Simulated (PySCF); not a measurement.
Shieldings and the share of exact exchange

Molecule: `Cl[C]1=CC=[CH][GeH2]1`, C4H5ClGe.

Geometry:
```
atom   x (Å)   y (Å)   z (Å)
 Cl1  -5.073  -3.768  -2.083
  C2  -3.566  -3.079  -1.632
  C3  -2.456  -3.792  -1.357
  C4  -1.255  -3.019  -0.989
  C5  -1.330  -1.672  -0.949
 Ge6  -3.143  -1.177  -1.429
  H7  -2.426  -4.885  -1.399
  H8  -0.333  -3.565  -0.756
  H9  -0.481  -1.040  -0.684
 H10  -3.957  -0.501  -0.316
 H11  -3.289  -0.392  -2.742
```

GIAO shieldings (ppm, equivalent atoms averaged) in PySCF on the PBE0-D3(BJ)/def2-SVP geometry, basis pcSseg-1, gas phase, non-relativistic:

| functional | exact exchange (%) | σ(Cl1) | σ(Ge6) |
| --- | --- | --- | --- |
| BLYP | 0 | 668.4 | 1419.1 |
| BP86 | 0 | 678.7 | 1430.8 |
| PBE | 0 | 678.5 | 1438.4 |
| PBE0 | 25 | 725.3 | 1489.0 |
| mPW1PW91 | 25 | 723.8 | 1481.5 |
| BHandHLYP | 50 | 757.1 | 1524.3 |
| HF | 100 | 828.5 | 1630.8 |

(1) Fit each shielding as a line in the percentage of exact exchange.

(2) What does the line predict for B3LYP (20 %), and what does the run give?

Answers

(1) σ(Cl1) = 679.0 + 1.54 x (rms 5.8 ppm); σ(Ge6) = 1430.7 + 1.99 x (rms 6.6 ppm). The functionals also differ in their semilocal parts, which the line can't hold; Hartree–Fock has no correlation at all.

(2) σ(Cl1): 709.8 predicted, 707.2 computed; σ(Ge6): 1470.5 predicted, 1460.0 computed ppm.

Timing: 8 timed runs behind this (inputs of 11 atoms) took 11 to 25 s of wall time each (median 19 s), on one thread of Arm Neoverse V1. Of these: HF/pcSseg-1 NMR shielding, 11 s; BHandHLYP/pcSseg-1 NMR shielding, 18 s; BP86/pcSseg-1 NMR shielding, 25 s; PBE/pcSseg-1 NMR shielding, 25 s. Each time covers all that its run computed. The hosts were shared with other jobs, which can slow a run.
